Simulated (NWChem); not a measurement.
```
           SMILES  formula       geometry optimised at
-  --------------  -------  --------------------------
A     C1NB(F)C=C1  C3H5BFN  B3LYP/6-31G* (spherical d)
B           NBC=C   C2H6BN  B3LYP/6-31G* (spherical d)
C       C(CCl)CCC  C5H11Cl               PBE0/def2-SVP
D  [F][AlH][AsH2]  AlAsH3F               PBE0/def2-SVP
```

**Question.** Rank by dipole moment, lowest first, as NWChem gives it at B3LYP/6-31G*. Flexible species stand in one conformer each, which need not be the lowest.

**Answer.** D (1.26 D), B (1.74 D), C (2.11 D), A (2.44 D)
